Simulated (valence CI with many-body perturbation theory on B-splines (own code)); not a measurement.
# Fl LXV: calculated level list

Method: relativistic CI+MBPT: four valence electrons over a frozen Dirac-Fock core [Kr] 4d10, a basis of 7 s, 7 p, 7 d, 7 f, 4 g, 2 h functions for each j, with the one-electron correlation potential Σ1, the two-electron term Σ2, the three-electron term Σ3, Breit, model QED; selected CI, second order for the rest, scaled by the run's own slope (own B-spline code, finite nucleus).

The last digits are not significant, and no measured levels were compared; by estimate large intervals hold to a few tenths of a per cent, small ones and those within an open d or f shell to about a per cent. The list stops below the first excitations out of the core. The start configuration was taken from a lighter ion of the sequence.

Levels 46 to 90 of 107, with energies above the lowest level, (4f5/2^4) J=4. "Leading %" is the weight of the configuration and term that name the level; weights of strongly mixed levels are sums over their largest components and can fall short. In the jj column 3d3/2^4 stands for four electrons in 3d with j = 3/2.

```
No.  Configuration  Term   J  E (eV)  Leading %  Second component      g               Leading jj
 46            4f4    5D   2  112.88         56       15 % 4f4 1D  1.290   4f5/2^2 4f7/2^2 (97 %)
 47            4f4    3H   5  113.60         31       20 % 4f4 3G  1.104   4f5/2^2 4f7/2^2 (94 %)
 48            4f4    3F   3  113.79         46       24 % 4f4 3G  1.077   4f5/2^2 4f7/2^2 (96 %)
 49            4f4    3G   4  113.83         50       26 % 4f4 3H  0.979   4f5/2^2 4f7/2^2 (99 %)
 50            4f4    1L   8  114.55         54       43 % 4f4 3K  1.040  4f5/2^2 4f7/2^2 (100 %)
 51            4f4    3G   3  114.82         34       20 % 4f4 1F  1.037   4f5/2^2 4f7/2^2 (97 %)
 52            4f4    5D   0  116.59         58       29 % 4f4 1S          4f5/2^2 4f7/2^2 (98 %)
 53            4f4    3K   7  116.62         53       44 % 4f4 3I  1.061  4f5/2^2 4f7/2^2 (100 %)
 54            4f4    3H   5  120.27         40       26 % 4f4 3I  0.991   4f5/2^2 4f7/2^2 (96 %)
 55            4f4    1I   6  121.02         50       29 % 4f4 3I  1.021   4f5/2^2 4f7/2^2 (98 %)
 56            4f4    3G   3  121.32         43       26 % 4f4 3D  0.998   4f5/2^2 4f7/2^2 (97 %)
 57            4f4    3G   4  122.48         30       27 % 4f4 3F  1.033   4f5/2^2 4f7/2^2 (97 %)
 58            4f4    3P   2  122.69         32       28 % 4f4 3F  1.089   4f5/2^2 4f7/2^2 (96 %)
 59            4f4    3P   1  125.24         44       42 % 4f4 3D  1.063   4f5/2^2 4f7/2^2 (96 %)
 60            4f4    3H   4  130.33         48       20 % 4f4 1G  0.955   4f5/2^2 4f7/2^2 (94 %)
 61            4f4    3F   2  132.21         55       31 % 4f4 3P  0.982   4f5/2^2 4f7/2^2 (95 %)
 62            4f4    3H   6  134.12         68       18 % 4f4 1I  1.125   4f5/2^2 4f7/2^2 (96 %)
 63            4f4    1G   4  139.20         46       30 % 4f4 3F  1.071   4f5/2^2 4f7/2^2 (92 %)
 64            4f4    5I   7  140.53         46       43 % 4f4 3K  1.071     4f5/2 4f7/2^3 (98 %)
 65            4f4    5I   8  143.12         47       24 % 4f4 1L  1.089     4f5/2 4f7/2^3 (97 %)
 66            4f4    3L   9  148.89         74       26 % 4f4 3M  1.074    4f5/2 4f7/2^3 (100 %)
 67            4f4    3G   4  149.24         39       25 % 4f4 3H  1.039     4f5/2 4f7/2^3 (96 %)
 68            4f4    5F   5  149.40         27       21 % 4f4 3I  1.109     4f5/2 4f7/2^3 (98 %)
 69            4f4    3F   2  149.88         24       24 % 4f4 3P  1.191     4f5/2 4f7/2^3 (60 %)
 70            4f4    3D   1  150.15         56       27 % 4f4 3P  0.683    4f5/2 4f7/2^3 (100 %)
 71            4f4    3F   3  150.42         38       36 % 4f4 3D  1.190     4f5/2 4f7/2^3 (99 %)
 72            4f4    3H   6  150.55         59       13 % 4f4 3I  1.130     4f5/2 4f7/2^3 (94 %)
 73            4f4    3P   2  151.61         28       24 % 4f4 1D  1.179     4f5/2 4f7/2^3 (54 %)
 74            4f4    3I   7  153.61         52       33 % 4f4 1K  1.057     4f5/2 4f7/2^3 (99 %)
 75            4f4    3M  10  153.99         61       39 % 4f4 1N  1.050     4f5/2 4f7/2^3 (99 %)
 76            4f4    1G   4  155.82         42       21 % 4f4 3F  1.075     4f5/2 4f7/2^3 (97 %)
 77            4f4    3H   5  156.62         30       25 % 4f4 5G  1.148     4f5/2 4f7/2^3 (96 %)
 78            4f4    3F   3  157.10         41       34 % 4f4 3G  0.955     4f5/2 4f7/2^3 (97 %)
 79            4f4    3H   6  157.84         28       26 % 4f4 1I  1.056     4f5/2 4f7/2^3 (98 %)
 80            4f4    3G   5  158.57         49       30 % 4f4 3H  1.079     4f5/2 4f7/2^3 (97 %)
 81            4f4    1I   6  158.77         32       28 % 4f4 3H  1.083     4f5/2 4f7/2^3 (96 %)
 82            4f4    3H   4  159.79         30       28 % 4f4 1G  1.073     4f5/2 4f7/2^3 (98 %)
 83            4f4    1D   2  159.81         58       18 % 4f4 3F  0.965     4f5/2 4f7/2^3 (92 %)
 84            4f4    3P   0  160.54         61       38 % 4f4 1S          4f5/2^2 4f7/2^2 (77 %)
 85            4f4    3F   3  161.19         40       30 % 4f4 5D  1.179     4f5/2 4f7/2^3 (98 %)
 86            4f4    3K   8  162.26         50       44 % 4f4 1L  1.050     4f5/2 4f7/2^3 (99 %)
 87            4f4    3I   7  164.71         54       31 % 4f4 3K  1.071     4f5/2 4f7/2^3 (99 %)
 88            4f4    3H   4  167.06         44       32 % 4f4 3F  0.999     4f5/2 4f7/2^3 (92 %)
 89            4f4    3F   2  168.96         46       33 % 4f4 3P  1.024     4f5/2 4f7/2^3 (96 %)
 90            4f4    3D   1  169.26         41       35 % 4f4 3P  1.073     4f5/2 4f7/2^3 (97 %)
```

Where two levels of one J and parity lie close, their mixing, g and order are uncertain.

The calculation behind this took 85 s of wall time on one thread of Intel Xeon at 2.3 GHz. The host was shared, so the time is rough.
